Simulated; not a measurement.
Results of a calculation; reference values are marked as such.
Minus the highest occupied eigenvalue as an estimate of the ionisation energy, I to I19+. The LB94 potential has the -1/r tail that LDA and GGA lack but no energy functional. Code: a radial shooting solver on a logarithmic mesh with Libxc functionals. Model: Dirac Kohn-Sham, LB94 model potential, spin-unpolarised, spherical densities, finite nucleus; open shells fill j = l - 1/2 first; Fermi nuclear charge, rms radius 4.75 fm.

\begin{tabular}{lrrrrrr}
species & configuration & HOMO & -e(HOMO) (eV) & <r> (bohr) & IE, NIST (eV) & kind \\ \hline
I & [Kr] 4d10 5s2 5p5 & 5p3/2 & 11.120 & 2.47 & 10.451 & exp. \\
I+ & [Kr] 4d10 5s2 5p4 & 5p3/2 & 19.919 & 2.32 & 19.131 & exp. \\
I2+ & [Kr] 4d10 5s2 5p3 & 5p3/2 & 29.608 & 2.20 & 29.57 & exp. \\
I3+ & [Kr] 4d10 5s2 5p2 & 5p1/2 & 41.677 & 2.03 & 40.36 & exp. \\
I4+ & [Kr] 4d10 5s2 5p1 & 5p1/2 & 53.175 & 1.95 & 51.52 & exp. \\
I5+ & [Kr] 4d10 5s2 & 5s1/2 & 78.093 & 1.71 & 74.4 & semi-emp. \\
I6+ & [Kr] 4d10 5s1 & 5s1/2 & 92.023 & 1.66 & 87.6 & semi-emp. \\
I7+ & [Kr] 4d10 & 4d5/2 & 150.57 & 0.904 & 150.8 & exp. \\
I8+ & [Kr] 4d9 & 4d5/2 & 174.21 & 0.884 & 171 & theory \\
I9+ & [Kr] 4d8 & 4d5/2 & 198.70 & 0.865 & 197 & theory \\
I10+ & [Kr] 4d7 & 4d5/2 & 224.01 & 0.848 & 221 & theory \\
I11+ & [Kr] 4d6 & 4d5/2 & 250.12 & 0.831 & 247 & theory \\
I12+ & [Kr] 4d5 & 4d5/2 & 277.00 & 0.816 & 279 & theory \\
I13+ & [Kr] 4d4 & 4d3/2 & 307.00 & 0.794 & 307 & theory \\
I14+ & [Kr] 4d3 & 4d3/2 & 335.56 & 0.780 & 335 & theory \\
I15+ & [Kr] 4d2 & 4d3/2 & 364.87 & 0.767 & 365 & theory \\
I16+ & [Kr] 4d1 & 4d3/2 & 394.90 & 0.754 & 393 & theory \\
I17+ & [Kr] & 4p3/2 & 505.55 & 0.718 & 505 & theory \\
I18+ & [Ar] 3d10 4s2 4p5 & 4p3/2 & 537.79 & 0.709 & 535 & theory \\
I19+ & [Ar] 3d10 4s2 4p4 & 4p3/2 & 570.57 & 0.701 & 569 & theory \\
\end{tabular}

Reference values: NIST Atomic Spectra Database (exp. = measured, semi-emp. = semi-empirical, theory = theoretical value adopted there). Spin polarisation and multiplet splitting are left out.

Beside tabulated values, note that spin-unpolarised runs miss the spin-polarisation part of the exchange energy of open shells.

Run times: 20 timed runs behind this took 0.1 to 3.8 s of wall time each (median 0.12 s), on one thread (processor not recorded).
